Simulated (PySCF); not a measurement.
Removing the step error of a finite difference

System: HCdSH (one H on Cd, one on S), singlet, geometry from GFN2-xTB (such geometries of metal compounds can be far from the true shape) (core potentials on Cd). Level: PBE0/def2-SVPD, polarisability (PySCF). Sums are taken with unrounded values, so a last digit can differ.

Second differences of the energy in a field along z (an axis of the input frame, oblique to the Cd–S bond) gave a polarisability along z of 62.555 bohr³ at step 0.02 and 66.834 bohr³ at step 0.05 (atomic units).

Question: Extrapolate to zero step.

Answer: The leading error of a symmetric difference goes as h², so A(h) = A0 + c h². Then c = (66.834 - (62.555))/(0.05² - 0.02²) = 2040 (atomic units) and A0 = 62.555 - c × 0.02² = 61.740 bohr³. The analytic value from the same program and level is 61.942 bohr³: the smaller step missed it by 0.612, the extrapolation by -0.203.
